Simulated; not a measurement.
Isoelectronic series with 42 electrons, all held in the configuration [Kr] 4d5 5s1, which need not be the ground one along the series. All-electron calculation, scalar-relativistic Kohn-Sham, r2SCAN, spin-polarised, spherical densities, finite nucleus; open shells are filled with parallel spins first (spin-orbit coupling, left out, can overturn this in heavy ions); meta-GGA in the generalised Kohn-Sham scheme; Fermi nuclear charge, rms radius of each element as measured or else 0.836 A^(1/3) + 0.57 fm. Program: a radial shooting solver on a logarithmic mesh with Libxc functionals. Total energies (hartree) and mean radii <r> (bohr):

[
 {"ion": "Mo", "E (hartree)": "-4049.36168", "4d up": "1.955", "5s up": "3.418", "4p down": "1.230"},
 {"ion": "Sn8+", "E (hartree)": "-6157.35311", "4d up": "0.9417", "5s up": "1.660", "4p down": "0.8408"},
 {"ion": "Ce16+", "E (hartree)": "-8764.9380", "4d up": "0.6688", "5s up": "1.164", "4p down": "0.6376"},
 {"ion": "Dy24+", "E (hartree)": "-11895.9983", "4d up": "0.5241", "5s up": "0.9027", "4p down": "0.5138"},
 {"ion": "W32+", "E (hartree)": "-15583.5125", "4d up": "0.4323", "5s up": "0.7366", "4p down": "0.4297"},
 {"ion": "Pb40+", "E (hartree)": "-19870.9801", "4d up": "0.3680", "5s up": "0.6198", "4p down": "0.3685"},
 {"ion": "Th48+", "E (hartree)": "-24815.8082", "4d up": "0.3204", "5s up": "0.5322", "4p down": "0.3219"},
 {"ion": "Cf56+", "E (hartree)": "-30497.7441", "4d up": "0.2835", "5s up": "0.4633", "4p down": "0.2849"},
 {"ion": "Sg64+", "E (hartree)": "-37025.6853", "4d up": "0.2540", "5s up": "0.4071", "4p down": "0.2549"},
 {"ion": "Fl72+", "E (hartree)": "-44557.5827", "4d up": "0.2299", "5s up": "0.3596", "4p down": "0.2299"}
]

4d up drops below 5s up between Mo and Sn8+.

Run times: 10 timed runs behind this needed 0.23 to 0.26 s of wall time each (median 0.24 s), on one thread (processor not recorded).
